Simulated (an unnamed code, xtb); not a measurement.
## Relaxing a trial structure of CH5GaSi2

The starting geometry of this gas-phase singlet was built from a drawn formula by distance geometry; its bonds are those of `[CH3][GaH][Si]#[SiH]`.

```xyz
9

C    -1.2655    2.6245    2.1881
Ga   -0.5954    2.0202    0.2962
Si    0.7767   -0.0234    0.7081
Si    1.8545   -1.5761    1.0512
H    -0.2515    2.4900    2.6218
H    -1.6885    3.6148    2.1496
H    -1.9429    1.9296    2.7425
H    -1.5864    2.0685   -1.0597
H     2.6589   -2.8278    1.3128
```

Task: Predict what becomes of its bonds when it is optimised with r2SCAN-D4/def2-SVP.

Result: A new bond forms, giving a structure given below by its coordinates. Distances that change by over a tenth: Si3–Si4 (1.92 → 2.13 Å). Contacts that close: Ga2–Si4 (4.42 → 2.47 Å).

The energy falls by 2.06 eV over 43 steps:

```tsv
step	E − E(last) (eV)
1	2.060
6	0.791
10	0.611
15	0.598
20	0.561
24	0.391
29	0.149
34	0.004
38	0.001
43	0.000
```

Final geometry (Å):

```xyz
9

C    -0.9746    1.8744    2.2575
Ga   -0.3941    1.3169    0.4433
Si    1.0525   -0.0895   -1.1364
Si    1.3275   -0.3725    0.9529
H    -0.4567    1.3814    3.0899
H    -0.8293    2.9642    2.3359
H    -2.0562    1.6776    2.3380
H    -1.1445    2.0561   -0.7156
H     1.4351   -0.4883    2.4452
```

From the same start GFN2-xTB reaches the same bonding as this run.

No frequencies were run, so the end isn't proven a minimum. Run with the unnamed code, 73 s on 2 threads of Intel(R) Xeon(R) Platinum 8488C (Sapphire Rapids), on a shared host.
